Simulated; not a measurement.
A geometry optimisation was started from the structure below. [Hf(OH)3]+ (intended: SMILES [OH][Hf+]([OH])[OH]), reference geometry (rough xTB geometry).

```xyz
7

Hf     0.0695    -0.0938     0.1017
O      1.5857    -0.1208    -0.9519
H      2.4853    -0.4364    -1.1061
O     -0.3943    -0.9294     1.6841
H     -1.1945    -0.9118     2.2273
O     -1.2861     0.9825    -0.5702
H     -1.2656     1.5098    -1.3850
```
Charge +1, spin multiplicity 1.

Level of theory: PBE0/def2-TZVP with def2 ECPs, restricted.

After 11 energy evaluations the energy has fallen by 13.9 kcal/mol and the intended bonds are there. The end point (C3v): minimum.

Final geometry:
```xyz
7

Hf     0.2389     0.5080     0.3368
O      1.6820    -0.2429    -0.5854
H      2.2757    -0.7639    -1.1280
O     -0.4880    -0.6687     1.5953
H     -0.9071    -1.3879     2.0699
O     -1.0581     1.2010    -0.8184
H     -1.7435     1.3545    -1.4703
```

Spin–orbit coupling is left out, which matters for heavy atoms. Bonds are judged by distance (1.2 times the sum of covalent radii, 1.32 for bridging hydrogen, 1.5 where pieces are held stiffly; atoms across a flat four-ring of two O, N, S or halogen bridges, and doubly bridged s-block atoms, are not joined).
